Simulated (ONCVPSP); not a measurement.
Ho (Z = 67): ONCV pseudisation with LDA (Perdew-Zunger), scalar-relativistic reference atom.

| Property | Result |
| --- | --- |
| Element | holmium (Ho) |
| Generator | ONCVPSP 4.0.1 |
| Type | optimised norm-conserving Vanderbilt (ONCV) |
| Functional | LDA (Perdew-Zunger) |
| Relativity | scalar-relativistic |
| Frozen core | [Kr] 4d10 |
| Valence charge | 21 |
| Reference configuration | 4f11 5s2 5p6 6s1 (charge +1) |
| Partial waves | 5s+6s: rc 2.45 bohr, ncon 4, nbas 7, qcut 5.7 1/bohr, 2 projectors; 5p: rc 1.50 bohr, ncon 4, nbas 7, qcut 4.9 1/bohr, 1 projector; d scattering state at 0.46 Ha: rc 1.90 bohr, ncon 4, nbas 9, qcut 4.7 1/bohr, 2 projectors, debl 0.3 Ha; 4f: rc 1.10 bohr, ncon 4, nbas 8, qcut 14.6 1/bohr, 3 projectors, debl 1.8 Ha |
| Local potential | polynomial inside 0.85 bohr (lpopt 5, dvloc0 6 Ha) |
| Core correction | Teter function, fcfact 1.75, rcfact 1.15 |

In the d channel the program set the typed energies aside and used 0.050, 0.350 Ha.

All-electron outer shells of the reference configuration (LDA (Perdew-Zunger), scalar-relativistic, ld1.x):

```json
{"shell": "5s", "level (eV)": "-57.19", "outermost node (bohr)": "0.62", "outermost maximum (bohr)": "1.13"}
{"shell": "5p", "level (eV)": "-32.64", "outermost node (bohr)": "0.66", "outermost maximum (bohr)": "1.29"}
{"shell": "4f", "level (eV)": "-9.95", "outermost node (bohr)": "–", "outermost maximum (bohr)": "0.52"}
{"shell": "6s", "level (eV)": "-9.23", "outermost node (bohr)": "1.54", "outermost maximum (bohr)": "3.14"}
```

(1) Estimate the cutoffs (Ha) at which the residual kinetic energy of the hardest occupied pseudo-wave falls to 1 and 0.1 mHa per electron.

(2) Does the potential have ghost states?

(3) Which valence shell sets the plane-wave cutoff?

## Answers

(1) 97 Ha and 111 Ha.

(2) Ghosts flagged at negative energy: s at -162.4 eV, p at -23.2 eV; no localised positive-energy state flagged. A true bound ghost makes a file unfit for plane-wave use.

(3) 4f: 97 Ha for 1 mHa per electron, against 53 Ha for 5p.

Tests left out (the all-electron energies of this program are off by 10 to 40 meV for near-neutral 4f atoms).

The ONCVPSP run behind this took 4.7 s (wall time) on one thread (processor not recorded).
